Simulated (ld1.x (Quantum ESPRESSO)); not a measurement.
PBE TM dataset for Pr, scalar-relativistic all-electron reference.

Pr (Z = 59), norm-conserving Troullier–Martins (Kleinman–Bylander form), made with ld1.x (Quantum ESPRESSO) 7.5 (PBE, scalar-relativistic). Core [Xe], reference 4f3 5d0 6s2 6p0. Waves: 6s (bound): rc 3.10 bohr; 6p (bound, empty): rc 3.15 bohr; 4f (bound): rc 0.95 bohr; 5d (bound, empty): rc 2.35 bohr. Local part: the d channel. Core correction: a·sin(br)/r model core inside 0.85 bohr.

All-electron outer shells of the reference configuration (PBE, scalar-relativistic, ld1.x):

```
shell  level (eV)  outermost node (bohr)  outermost maximum (bohr)
   5s      -39.03                   0.74                      1.35
   5p      -21.47                   0.79                      1.53
   6s       -3.46                   1.81                      3.85
   5d       -2.02                   0.91                      2.28
   4f       -1.25                      –                      0.69
   6p       -1.24                   2.18                      5.13
```

**Question.** Does this generation succeed?

**Answer.** No. ld1.x (Quantum ESPRESSO) 7.5 stopped with "run_pseudo: Errors in PS-KS equation": the pseudo-atom solver did not find the valence states with the expected number of nodes, which is the usual sign of a ghost state.

Timing: the run behind this lasted 0.56 s of wall time on one thread (processor not recorded).
